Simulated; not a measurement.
Isolated molecules relaxed with PBE0-D4/def2-TZVP; ΔE leaves out vibrations. CCSD(T)/CBS adds triple-zeta CCSD(T) − MP2 to the extrapolated MP2 energy (def2 sets, frozen cores). DFT in def2-TZVPP. B3LYP here is the variant with VWN-RPA as its local correlation; programs differ in this. Elements past krypton have def2 core potentials. For Se, Sn outer-core shells are correlated without core-valence functions, which leaves a few kJ/mol of doubt a bond. Scalar relativity is left out up to krypton. One conformer a species, not always the lowest.

Consider the formal exchange of groups at the Se–Si bond: `O[Si]1([SeH])CN1` + `[Cl][SnH2][Cl]` → `[Cl][SnH]([Cl])[SeH]` + `O[SiH]1CN1`.

| level | ΔE (kJ/mol) | difference from CCSD(T)/CBS |
| --- | --- | --- |
| r2SCAN-D4 | -17.8 | 6.2 |
| PBE0-D4 | -17.1 | 6.9 |
| ωB97X-V | -16.8 | 7.2 |
| r2SCAN | -18.1 | 5.9 |
| B3LYP | -23.9 | 0.1 |
| HF/def2-TZVPP | -23.6 | 0.4 |
| MP2/def2-TZVPP | -18.7 | 5.3 |
| CCSD/def2-TZVPP | -16.6 | 7.4 |
| HF/def2-QZVPP | -25.1 | -1.1 |
| CCSD/CBS(def2) | -24.3 | -0.3 |
| CCSD(T)/CBS | -24.0 | 0 |

Largest T1 diagnostic among the species: 0.012.

In def2-TZVPP, CCSD(T) changes the Hartree–Fock value by +7.3 kJ/mol (the triples alone add +0.3 kJ/mol) and MP2 changes it by +4.9 kJ/mol.

CCSD(T)/CBS has its own doubt, a few kJ/mol and more with outer-core shells, so smaller differences from it don't rank the levels.

Wall-clock times of runs on species here (5 to 10 atoms): PBE0-D4/def2-TZVPP single point (4 runs), 2.1 to 4.2 s each; wB97X-V/def2-TZVPP single point (4 runs), 5.5 to 10 s each; PBE0-D4/def2-TZVP relaxation (4 runs), 11 to 78 s each; PBE0-D4/def2-TZVP vibrational analysis (3 runs), 22 to 97 s each. They ran on 2 to 4 threads of Arm Neoverse V1 or Arm Neoverse V2 (where recorded). Some hosts were shared with other jobs. The program was a development build.
